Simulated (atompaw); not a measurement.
**radium: PAW (atompaw) pseudisation with PBEsol, scalar-relativistic reference atom.**

Ra, PAW, made with atompaw 4.2.0.5 (PBEsol, scalar-relativistic). Core [Xe] 4f14 5d10, reference 6s2 6p6 6d0 7s1 7p0 (charge +1). Waves: 6s (bound): rc 2.55 bohr; 7s (bound): rc 2.60 bohr; 6p (bound): rc 3.00 bohr; 7p (bound, empty): rc 3.00 bohr; 6d (bound, empty): rc 3.00 bohr; 6d channel at 2.35 Ry: rc 3.00 bohr. Local part: bessel scheme, radius 2.00 bohr. Core correction: smooth core density matched at 2.40 bohr. Augmentation charge: gaussian compensation charge, radius 2.15 bohr; PAW radius 3.00 bohr; waves and projectors: custom rrkj gramschmidtortho.

Poles of the logarithmic derivatives, all-electron (AE) and pseudo (PS). s: poles at -2.8, 3.0 (AE) and -2.8, 1.0 (PS) Ry. p: poles at -1.2, 4.8 (AE) and -1.2 (PS) Ry. d: poles at 1.0 (AE) and 1.0 (PS) Ry. Test radius 3.02 bohr.

* Cutoffs needed: 10 Ry and 15 Ry (the cutoffs (Ry, on a coarse ladder) from which the occupation-weighted sum of valence levels, in a spherical-Bessel basis at the reference potential, stays within 10 and 1 mRy of its value at 400 Ry)
* Ghost test: no extra level below or beside the all-electron valence levels (s, p, d, f tested) (spherical-Bessel basis up to 400 Ry, 20 bohr box)
* Lowest eigenvalue of the overlap operator: 0.08 (p channel)
* Overlap eigenvalues printed by atompaw (projector basis): 0.0531, 0.138, 0.197, 0.432, 3.54, 4.59
* Warning: the pseudo core plus compensation charge is negative at some radii, so no UPF file was written
* Share of each valence orbital outside the PAW sphere: 6s 2 %, 7s 84 %, 6p 10 %, 7p 94 %, 6d 60 %

Cost: the atompaw run behind this took 13 s (wall time) on one thread (processor not recorded).
